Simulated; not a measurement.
All-electron atom: Fm II in [Hg] 5f14 6p4 7s1 (not the ground configuration). Method: scalar-relativistic Kohn-Sham, TASK exchange with Perdew-Wang LDA correlation, spin-polarised, spherical densities, finite nucleus; open shells are filled with parallel spins first (spin-orbit coupling, left out, can overturn this in heavy ions); meta-GGA in the generalised Kohn-Sham scheme; Fermi nuclear charge, rms radius 5.89 fm (estimated from 0.836 A^(1/3) + 0.57 fm); computed with a radial shooting solver on a logarithmic mesh with Libxc functionals.

Normalised radial functions P(r) = r R(r), r in bohr:

r	6p up
0.002146	0.0099
0.002518	0.0126
0.002955	0.0161
0.003468	0.0205
0.004069	0.0260
0.004775	0.0328
0.005649	0.0416
0.006629	0.0518
0.007779	0.0641
0.009129	0.0784
0.01071	0.0947
0.01257	0.1125
0.01487	0.1320
0.01745	0.1498
0.02048	0.1645
0.02403	0.1731
0.0282	0.1717
0.03336	0.1548
0.03915	0.1201
0.04595	0.0656
0.05392	-0.0070
0.06327	-0.0901
0.07425	-0.1694
0.08784	-0.2264
0.1031	-0.2327
0.121	-0.1760
0.142	-0.0565
0.1666	0.1014
0.1955	0.2493
0.2312	0.3281
0.2714	0.2812
0.3185	0.1090
0.3737	-0.1385
0.4386	-0.3685
0.5188	-0.4812
0.6088	-0.4004
0.7144	-0.1447
0.8384	0.2091
0.9839	0.5560
1.155	0.8075
1.366	0.9193
1.603	0.8829
1.881	0.7448
2.207	0.5582
2.59	0.3730
3.04	0.2227
3.596	0.1162
4.22	0.0568
4.952	0.0246
5.811	0.0090
6.819	0.0027
8.002	0.0006
9.466	0.0001
11.11	0.0000
13.04	0.0000

6p up: eigenvalue -33.558 eV, 4 radial nodes at r = 0.0532, 0.151, 0.343, 0.765 bohr, <r> = 1.63 bohr, 90 % of the charge inside 2.37 bohr.

Empty levels of this run are not shown, since the potential may be unsettled where no density lies.

Run time: the run behind this took 0.47 s (wall time) on one thread (processor not recorded).
